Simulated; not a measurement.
```yaml
crystal:
  periodic: [false, false, false]
  atoms:
    - {symbol: Ta, position_ang: [0.037804, -0.013701, -0.052523]}
    - {symbol: C, position_ang: [-1.828283, -0.060159, 1.489351]}
    - {symbol: C, position_ang: [-0.979854, 1.057321, 1.953997]}
    - {symbol: C, position_ang: [0.223617, 0.451899, 2.445522]}
    - {symbol: C, position_ang: [0.125059, -0.931805, 2.290337]}
    - {symbol: C, position_ang: [-1.158133, -1.289711, 1.715349]}
    - {symbol: H, position_ang: [-2.912797, 0.063221, 1.063752]}
    - {symbol: H, position_ang: [-1.266240, 2.045367, 1.831421]}
    - {symbol: H, position_ang: [1.010878, 0.983743, 2.759336]}
    - {symbol: H, position_ang: [0.860846, -1.663116, 2.589906]}
    - {symbol: H, position_ang: [-1.511805, -2.304417, 1.466376]}
    - {symbol: C, position_ang: [-1.840916, -0.279439, -1.418744]}
    - {symbol: C, position_ang: [-0.864812, -1.219710, -1.868169]}
    - {symbol: C, position_ang: [0.293537, -0.454711, -2.362291]}
    - {symbol: C, position_ang: [-0.065857, 0.964655, -2.288483]}
    - {symbol: C, position_ang: [-1.301180, 1.107097, -1.724629]}
    - {symbol: H, position_ang: [-2.866808, -0.544490, -1.081506]}
    - {symbol: H, position_ang: [-0.887164, -2.290426, -1.883043]}
    - {symbol: H, position_ang: [1.227342, -0.831368, -2.784056]}
    - {symbol: H, position_ang: [0.577550, 1.718204, -2.570096]}
    - {symbol: H, position_ang: [-1.868101, 2.034488, -1.474907]}
    - {symbol: N, position_ang: [1.462160, 1.511668, 0.103117]}
    - {symbol: C, position_ang: [2.233760, 2.463971, 0.135471]}
    - {symbol: O, position_ang: [3.101617, 3.274380, 0.094921]}
    - {symbol: N, position_ang: [1.639781, -1.262351, -0.061385]}
    - {symbol: C, position_ang: [2.652115, -1.977669, -0.159250]}
    - {symbol: O, position_ang: [3.582476, -2.738570, -0.126614]}
basis:
  gaussian: {orbitals: def2-mTZVP}
total_charge: 1
magnetization: {spin_polarized: true, initial_magnetization: 0}
hamiltonian: {xc: {name: B3LYP5}, pseudopotentials: {relativity: scalar}}
output: {forces: true}
```

```sh
$ dft run in.yaml --threads 2 --pin off --events-out ev --progress --plain --max-ram 22528MiB --backend cuda --devices 0, --max-vram 18GiB
```

Output, abridged:

```
Functional definition: B3LYP5
  name "B3LYP5"
  cite "Stephens, Devlin, Chabalowski & Frisch, J. Phys. Chem. 98, 11623 (1994) doi:10.1021/j100096a001"
  cite "Becke, Phys. Rev. A 38, 3098 (1988) doi:10.1103/PhysRevA.38.3098"
  cite "Lee, Yang & Parr, Phys. Rev. B 37, 785 (1988) doi:10.1103/PhysRevB.37.785"
  cite "Vosko, Wilk & Nusair, Can. J. Phys. 58, 1200 (1980) doi:10.1139/p80-159"
  parameter a0 = 0.2
  parameter ax = 0.72
  parameter ac = 0.81
  exchange = (1 - a0 - ax)*slater_x + ax*b88_x + a0*exact_x
  correlation = (1 - ac)*vwn5_c + ac*lyp_c
3630 factors; integrals over basis functions are off by at most 1.2e-3 eV
mean field evaluation 1: about -21191.2089 eV, gradient 9.6e1 eV
mean field evaluation 2: about -21048.8829 eV, gradient 2.0e2 eV
mean field evaluation 4: about -21224.8938 eV, gradient 3.5e1 eV
mean field evaluation 8: about -21230.3706 eV, gradient 6.4e-1 eV
mean field evaluation 16: about -21230.4931 eV, gradient 5.0e-3 eV
mean field -21230.49313333 eV, -780.2062321047 hartree, gradient 3.2e-5 eV, S^2 0.000000; 0 other end points of the search recorded, 0 dependent functions left out
the calculation of the forces begins
reference -21230.49351833 eV, -780.2062462534 hartree; 62, 62 occupied and 318, 318 virtual orbitals, 3630 factors
Total energy: -21230.49351833 eV, -780.2062462534 hartree
Relativity: scalar
Atom 0 at     0.037804    -0.013701    -0.052523 Å, force     3.667216     0.852502     2.598371 eV/Å
Atom 1 at    -1.828283    -0.060159     1.489351 Å, force    -1.938120     1.516138    -0.255817 eV/Å
Atom 2 at    -0.979854     1.057321     1.953997 Å, force    -0.535491    -3.929122    -0.849384 eV/Å
Atom 3 at     0.223617     0.451899     2.445522 Å, force    -3.461770    -0.940599    -1.448930 eV/Å
Atom 4 at     0.125059    -0.931805     2.290337 Å, force    -0.726160    -1.055117     0.102138 eV/Å
Atom 5 at    -1.158133    -1.289711     1.715349 Å, force     0.868455     0.498143    -0.141543 eV/Å
Atom 6 at    -2.912797     0.063221     1.063752 Å, force     2.383533    -0.239101     1.112665 eV/Å
Atom 7 at    -1.266240     2.045367     1.831421 Å, force    -0.170876     1.764842     0.138626 eV/Å
Atom 8 at     1.010878     0.983743     2.759336 Å, force     2.846314     1.600953     1.229779 eV/Å
Atom 9 at     0.860846    -1.663116     2.589906 Å, force     0.090419     0.150934    -0.110040 eV/Å
Atom 10 at    -1.511805    -2.304417     1.466376 Å, force     0.246699     0.739775     0.290791 eV/Å
Atom 11 at    -1.840916    -0.279439    -1.418744 Å, force    -0.090884     0.854879    -1.436616 eV/Å
Atom 12 at    -0.864812    -1.219710    -1.868169 Å, force     1.018644     1.885446    -1.105973 eV/Å
Atom 13 at     0.293537    -0.454711    -2.362291 Å, force    -1.771090     0.768994    -0.228461 eV/Å
Atom 14 at    -0.065857     0.964655    -2.288483 Å, force     0.540030    -3.123230    -0.434776 eV/Å
Atom 15 at    -1.301180     1.107097    -1.724629 Å, force    -3.167644    -1.396690     1.422575 eV/Å
Atom 16 at    -2.866808    -0.544490    -1.081506 Å, force     1.107037     0.428586    -0.274475 eV/Å
Atom 17 at    -0.887164    -2.290426    -1.883043 Å, force    -0.238830    -0.299148     0.259082 eV/Å
Atom 18 at     1.227342    -0.831368    -2.784056 Å, force    -0.491073     0.041822     0.320343 eV/Å
Atom 19 at     0.577550     1.718204    -2.570096 Å, force     1.197598     1.524565    -0.483479 eV/Å
Atom 20 at    -1.868101     2.034488    -1.474907 Å, force     0.722301    -0.870545    -0.328373 eV/Å
Atom 21 at     1.462160     1.511668     0.103117 Å, force    -0.334996     1.329073    -0.031757 eV/Å
Atom 22 at     2.233760     2.463971     0.135471 Å, force     0.525658    -0.940349    -0.647062 eV/Å
Atom 23 at     3.101617     3.274380     0.094921 Å, force    -1.532923    -0.838697     0.321382 eV/Å
Atom 24 at     1.639781    -1.262351    -0.061385 Å, force     2.187736    -2.014861    -0.547089 eV/Å
Atom 25 at     2.652115    -1.977669    -0.159250 Å, force    -0.709746    -0.498707     0.930153 eV/Å
Atom 26 at     3.582476    -2.738570    -0.126614 Å, force    -2.232036     2.189513    -0.402131 eV/Å
Dipole moment:    -1.488323    -0.154243    -0.131933 e Å
```

Hardware: 2 threads of AMD EPYC 7R13 on a shared host and a share (18 GiB) of an NVIDIA H100 80GB HBM3. Wall time 13 s, peak host memory 1.3 GiB.

In the def2 sets Ta takes a core potential; there is no spin–orbit coupling.

The dipole of an ion depends on the origin.
